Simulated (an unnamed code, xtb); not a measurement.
One start relaxed at several levels (xtb for GFN2-xTB, else the unnamed code in def2-TZVPD; the unnamed code runs restricted): CH7Si2 (charge -1), drawn as [SiH2-]C[SiH3].

```xyz
10

C      0.4284    -0.3818    -0.7191
Si     0.0874     1.4064    -1.1349
Si    -0.2136    -0.7617     0.9926
H      1.5217    -0.5665    -0.7524
H     -0.0797    -1.0357    -1.4571
H      0.7626     2.2758    -0.1598
H     -1.3618     1.6533    -1.0947
H      0.4605     0.1018     1.9737
H      0.0583    -2.1707     1.3128
H     -1.6636    -0.5206     1.0389
```
Charge -1, spin multiplicity 1.

Bonds are judged by distance (1.2 times the sum of covalent radii, 1.32 for bridging hydrogen, 1.5 where pieces are held stiffly; atoms across a flat four-ring of two O, N, S or halogen bridges, and doubly bridged s-block atoms, are not joined).

```csv
level,first stationary point,lowering from it (kcal/mol),final structure,point group,C–Si bonds (Å),C–H bonds (Å),Si–H bonds (Å),lowest mode (cm⁻¹),"rough cost (core-s, shared machine)"
GFN2-xTB,minimum,0.0,same bonds,Cs,1.867 to 1.942,1.097,1.474 to 1.494,103,-
PBE0-D3(BJ),minimum,0.0,same bonds,Cs,1.843 to 1.981,1.096,1.494 to 1.543,34,200
```

GFN2-xTB: Another start of this set ends 22.6 kcal/mol lower at this level ([SiH3][CH-][SiH3]; Cs).
PBE0-D3(BJ): Another start of this set ends 11.5 kcal/mol lower at this level (C[SiH2][SiH2-]; Cs).
